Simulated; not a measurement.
A set of 12 reactions (redistribution), with CCSD(T)/CBS values in kJ/mol:

| reaction | ΔE |
| --- | --- |
| `[GaH2][N]1BC1` + `OB[SiH3]` → `O[BH][GaH2]` + `[SiH3]N1BC1` | 0.4 |
| `C[N](C)[Al]([OH])[OH]` + `C[CH](C)[GaH2]` → `C[CH](C)[Al]([OH])[OH]` + `C[N](C)[GaH2]` | 15.7 |
| `[NH2][GaH][BH][SiH3]` + `[CH3][AlH2]` → `[NH2][GaH][AlH2]` + `CB[SiH3]` | -30.4 |
| `N[SiH]` + `N[Si](O)(Cl)Cl` → `[SiH]Cl` + `N[Si](N)(O)Cl` | 16.9 |
| `CSBO` + `C[S][GeH2][SiH3]` → `CSB[SiH3]` + `C[S][GeH2][OH]` | 109.1 |
| `F[SiH](Cl)I` + `[Cl][Ge][Cl]` → `Cl[SiH](Cl)I` + `[F][Ge][Cl]` | 50.4 |
| `C=NB(F)Cl` + `[NH2][Nb]([F])([F])=[S]` → `C=NB(F)F` + `[NH2][Nb]([F])(=[S])[Cl]` | -58.8 |
| `[Cl][Sn]([Cl])([Cl])[Br]` + `OBCl` → `[Cl][SnH]([Cl])[Br]` + `OB(Cl)Cl` | 8.3 |
| `[SiH3]OB(S)Cl` + `[SiH3][SiH3]` → `[SiH3]OBCl` + `[SiH3][SiH2]S` | 3.8 |
| `[SiH3]CC[AsH2]` + `C=C(F)BO` → `C=C(F)B[SiH3]` + `OCC[AsH2]` | 240.5 |
| `[OH][W]([OH])([OH])([F])([Cl])[Cl]` + `Cl[SiH](Cl)Cl` → `[OH][W]([OH])([F])([Cl])([Cl])[Cl]` + `O[SiH](Cl)Cl` | -5.3 |
| `C[B](C)[GeH3]` + `Cl[SiH]1[CH2][AlH]1` → `C[B](Cl)[GeH3]` + `C[SiH]1[CH2][AlH]1` | 6.6 |

Gas-phase electronic energies from the program, PBE0-D4/def2-TZVP geometries. CCSD(T)/CBS is the MP2 limit (def2-TZVPP, def2-QZVPP) plus CCSD(T) − MP2 in def2-TZVPP, frozen cores. This one scheme is used for every species. DFT in def2-TZVPP. B3LYP here is the variant with VWN-RPA as its local correlation; programs differ in this. Elements past krypton have def2 core potentials. For As, Br, Ga, Ge, I, Nb, Sn, W outer-core shells are correlated without core-valence functions, which leaves a few kJ/mol of doubt a bond. Scalar relativity is left out up to krypton. Each species was taken in one conformer, which may not be the lowest.

(1) Give the mean, mean absolute and largest difference (level minus CCSD(T)/CBS, kJ/mol) for: PBE-D4, r2SCAN-D4, PBE0-D4, ωB97X-V, B2PLYP, PBE, r2SCAN, PBE0, B3LYP, HF/def2-TZVPP, CCSD/def2-TZVPP, HF/def2-QZVPP, MP2/def2-QZVPP, SCS-MP2/def2-QZVPP. (Estimate.)

The largest T1 diagnostic in the set is 0.023, for `[NH2][Nb]([F])([F])=[S]` (customary mark 0.02).

CCSD(T)/CBS is a level of theory with its own doubt, and the functionals carry their triple-zeta basis error, so these figures describe this set and don't rank the functionals.

Results:

(1) The program gave:
```
             level  mean  mean absolute  largest
            PBE-D4  -0.9            6.6     17.7
         r2SCAN-D4   0.5            3.5     11.5
           PBE0-D4  -0.5            4.4      8.9
           ωB97X-V   0.4            4.3     14.3
            B2PLYP  -0.6            1.9     -4.8
               PBE  -1.2            6.9     18.6
            r2SCAN   0.4            3.6     11.7
              PBE0  -0.8            4.6    -10.1
             B3LYP  -0.2            3.3      9.3
     HF/def2-TZVPP   0.0            6.0     11.5
   CCSD/def2-TZVPP  -0.2            2.3     -6.8
     HF/def2-QZVPP   0.1            6.1     11.4
    MP2/def2-QZVPP  -0.2            3.5     11.8
SCS-MP2/def2-QZVPP  -0.4            2.1      5.8
```

Wall times of runs on species here (3 to 15 atoms): PBE-D4/def2-TZVPP single point (48 runs), 0.85 to 16 s each on 2 to 4 threads, plus one NVIDIA H100 GPU for 3 of the runs; r2SCAN-D4/def2-TZVPP single point (48 runs), 1.4 to 17 s each on 2 to 4 threads, plus one NVIDIA H100 GPU for 3 of the runs; wB97X-V/def2-TZVPP single point (48 runs), 2.4 to 20 s each on 2 to 4 threads, plus one NVIDIA H100 GPU for 3 of the runs; MP2/def2-QZVPP single point (36 runs), 6.5 to 54 s each on 2 to 4 threads, plus one NVIDIA H100 GPU for 3 of the runs; PBE0-D4/def2-TZVP relaxation (48 runs), 4.3 s to 5.6 min each on 2 to 4 threads, plus one NVIDIA H100 GPU for 5 of the runs; PBE0-D4/def2-TZVP vibrational analysis (41 runs), 6.5 s to 3.2 min each on 2 to 4 threads, plus one NVIDIA H100 GPU for 2 of the runs. They ran on various AMD EPYC, Arm Neoverse and Intel Xeon processors (where recorded). Some hosts and some GPUs were shared with other jobs. The program was a development build.
